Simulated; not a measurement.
Calculated with an electronic-structure code (gas phase, PBE0-D4/def2-TZVP geometries, no zero-point term in ΔE). CCSD(T)/CBS is the MP2 limit (def2-TZVPP, def2-QZVPP) plus CCSD(T) − MP2 in def2-TZVPP, frozen cores. Elements past krypton have def2 core potentials. For Cd outer-core shells are correlated without core-valence functions, which leaves a few kJ/mol of doubt a bond. Each species was taken in one conformer, which may not be the lowest.

Consider the formal exchange of groups at a Cd–Cl bond: `[OH][Cd][Cl]` + `OCCCS` → `[OH][Cd][SH]` + `OCCCCl`.

| species | CCSD(T)/CBS(def2) energy (Eh) |
| --- | --- |
| `[OH][Cd][Cl]` | -703.31715 |
| `OCCCS` | -591.91399 |
| `[OH][Cd][SH]` | -641.89858 |
| `OCCCCl` | -653.31988 |

Problem. Work out ΔE.

Solution. ΔE = (-641.89858) + (-653.31988) − (-703.31715) − (-591.91399) = 0.01268 Eh = +33.3 kJ/mol.

Largest T1 diagnostic among the species: 0.015.

In def2-TZVPP, CCSD(T) changes the Hartree–Fock value by −13.1 kJ/mol (the triples alone add −2.3 kJ/mol) and MP2 changes it by −15.9 kJ/mol. From PBE to PBE0 (25 % exact exchange), in def2-TZVPP and without D4, ΔE moves by +4.3 kJ/mol.

Wall-clock times of runs on species here (4 to 13 atoms): PBE0-D4/def2-TZVPP single point (4 runs), 0.65 to 2.9 s each; CCSD(T)/def2-TZVPP single point (4 runs), 8.5 s to 3.4 min each. They ran on 2 to 4 threads of various Arm Neoverse and Intel Xeon processors (where recorded). Some hosts were shared, so the times are rough. The program was a development build.
